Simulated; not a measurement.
The tantalum ion Ta2+, configuration [Xe] 4f14 5d2.75 6p0.25 (fractional occupations, a model configuration). Calculated with a radial shooting solver on a logarithmic mesh with Libxc functionals: Dirac Kohn-Sham, LDA (Slater exchange, Perdew-Zunger correlation), spin-unpolarised, spherical densities, point nucleus; open shells fill j = l - 1/2 first.

Normalised radial functions P(r) = r R(r) (large component), r in bohr:

r           5p1/2   4f5/2
0.00174    0.0106  0.0000
0.002358   0.0151  0.0000
0.003221   0.0220  0.0000
0.0044     0.0326  0.0000
0.005964   0.0480  0.0000
0.008147   0.0713  0.0000
0.01104    0.1034  0.0001
0.01508    0.1471  0.0004
0.02061    0.1983  0.0011
0.02793    0.2433  0.0033
0.03816    0.2577  0.0093
0.05171    0.2021  0.0246
0.07065    0.0421  0.0627
0.09651   -0.1935  0.1468
0.1308    -0.3605  0.3034
0.1787    -0.2655  0.5623
0.2422     0.1282  0.8828
0.3309     0.5138  1.1718
0.452      0.3982  1.2720
0.6126    -0.2297  1.1346
0.8369    -0.8789  0.8338
1.134     -1.0416  0.5130
1.549     -0.7422  0.2538
2.117     -0.3365  0.0985
2.869     -0.0961  0.0289
3.919     -0.0142  0.0053
5.312     -0.0010  0.0005
7.257     0.0000  0.0000
9.914     0.0000  0.0000

5p1/2: eigenvalue -62.220 eV, 3 radial nodes at r = 0.0750, 0.223, 0.556 bohr, <r> = 1.22 bohr, 90 % of the charge inside 1.78 bohr. 4f5/2: eigenvalue -42.295 eV, 0 radial nodes, <r> = 0.633 bohr, 90 % of the charge inside 1.06 bohr.

Time and hardware: the calculation behind this took 0.27 s on one thread of Arm Neoverse N1. The host was shared with other jobs.
